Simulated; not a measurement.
Species: Mn2+. Configuration: [Ar] 3d5.

Calculated with a radial shooting solver on a logarithmic mesh with Libxc functionals: Dirac Kohn-Sham, revPBE, spin-unpolarised, spherical densities, finite nucleus; open shells are shared between the two j in proportion to 2j + 1; Fermi nuclear charge, rms radius 3.7057 fm.

Energy parts (eV):
part                      energy
total                 -31499.214
kinetic                31903.351
electron-nucleus      -74843.559
Hartree                12848.824
exchange-correlation   -1407.830

Orbitals (lengths in bohr, moments of r in powers of bohr; <r^-3> diverges for s and p1/2):
orbital  occ.  eigenvalue (eV)  <r^-3>      <r>
1s1/2       2        -6446.815       -  0.06089
2s1/2       2        -761.3941       -   0.2791
2p1/2       2        -654.4837       -   0.2450
2p3/2       4        -644.0515   409.1   0.2480
3s1/2       2        -103.6782       -   0.8520
3p1/2       2         -73.2090       -   0.8981
3p3/2       4         -71.9452   49.91   0.9070
3d3/2       2         -24.2783   4.253    1.145
3d5/2       3         -24.1550   4.185    1.150
4s1/2       0         -19.3009       -    2.616
4p1/2       0         -13.9220       -    3.107
4p3/2       0         -13.8208   4.028    3.128

The highest occupied level is 3d5/2 at -24.155 eV. Summed over all electrons, <r^2> = 16.62 bohr^2, which gives a Langevin (diamagnetic) susceptibility term of -13.2 x 10^-6 cm^3/mol. The density falls to 0.001 e/bohr^3 at r = 3.10 bohr.

Run time: the calculation behind this took 0.1 s of wall time on one thread (processor not recorded).
